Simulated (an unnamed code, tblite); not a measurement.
GaH3 adduct: gap (eV) at several levels, gas phase, relaxed structures; the unnamed code, xTB through tblite. Core potentials for Te in the def2 sets, no spin–orbit coupling. A dash marks a value that wasn't run or was left out as unsound. The structures are stationary points that may keep the symmetry of their start.

```csv
species,state,geometry,GFN2-xTB,PBE-D4/def2-SVP,r2SCAN-D4/def2-TZVP,PBE0-D4/def2-SVP,PBE0-D4/def2-TZVP
Ga(CO)H3 (CH3GaO),singlet,PBE0-D4/def2-TZVP,2.25,4.12,4.62,6.41,6.43
Ga(H2O)H3 (GaOH5),singlet,r2SCAN-D4/def2-TZVP,6.71,5.20,5.88,7.38,7.08
Ga(H2S)H3 (GaH5S),singlet,PBE0-D4/def2-TZVP,4.46,5.53,5.78,7.75,7.44
Ga(PH3)H3 (GaPH6),singlet,PBE0-D4/def2-TZVP,4.52,5.90,6.24,7.96,7.79
Ga(NH3)H3 (GaNH6),singlet,PBE0-D4/def2-TZVP,6.81,5.47,6.17,7.60,7.23
Ga(AsH3)H3 (GaAsH6),singlet,B3LYP-D4/def2-TZVP,5.61,5.60,6.24,7.68,7.56
Ga(NCMe)H3 (C2H6GaN),singlet,r2SCAN-D4/def2-SVP,2.95,4.46,4.97,6.72,6.71
Ga(CNMe)H3 (C2H6GaN),singlet,r2SCAN-D4/def2-SVP,–,4.36,4.87,6.57,6.57
Ga(NH2Me)H3 (CH8GaN),singlet,PBE-D4/def2-SVP,6.75,5.63,6.23,7.75,7.40
Ga(SeMe2)H3 (C2H9GaSe),singlet,PBE0-D4/def2-SVP,4.38,5.33,5.71,7.46,7.24
Ga(TeMe2)H3 (C2H9GaTe),singlet,PBE-D4/def2-SVP,4.07,4.18,4.49,6.06,5.91
Ga(AsMe3)H3 (C3H12AsGa),singlet,r2SCAN-D4/def2-SVP,6.77,6.21,6.64,8.26,7.95
```

Task: Estimate the column for GFN1-xTB.

Result: Ga(CO)H3 (CH3GaO) 3.20; Ga(H2O)H3 (GaOH5) 5.88; Ga(H2S)H3 (GaH5S) 5.96; Ga(PH3)H3 (GaPH6) 5.71; Ga(NH3)H3 (GaNH6) 6.80; Ga(AsH3)H3 (GaAsH6) 5.92; Ga(NCMe)H3 (C2H6GaN) 3.91; Ga(CNMe)H3 (C2H6GaN) 3.81; Ga(NH2Me)H3 (CH8GaN) 6.96; Ga(SeMe2)H3 (C2H9GaSe) 4.79; Ga(TeMe2)H3 (C2H9GaTe) 3.95; Ga(AsMe3)H3 (C3H12AsGa) 6.22.

Over the 11 species that have every level, the mean is 5.39 at GFN1-xTB, 5.03 at GFN2-xTB, 5.24 at PBE-D4/def2-SVP, 5.72 at r2SCAN-D4/def2-TZVP, 7.37 at PBE0-D4/def2-SVP, 7.16 at PBE0-D4/def2-TZVP. Orbital gaps grow with the share of exact exchange and aren't one observable across functionals.

Cost, on various AMD EPYC, Arm Neoverse and Intel Xeon processors: B3LYP-D4/def2-TZVP relaxation in the unnamed code (8 atoms), 3.7 s on 4 threads; PBE-D4/def2-SVP relaxation in the unnamed code (2 runs, 11 to 13 atoms), 6 to 13 s each on 2 to 4 threads; PBE0-D4/def2-SVP relaxation in the unnamed code (13 atoms), 40 s on 2 threads. Each time covers all that its run computed. The hosts were shared with other jobs. The unnamed code was a development build.
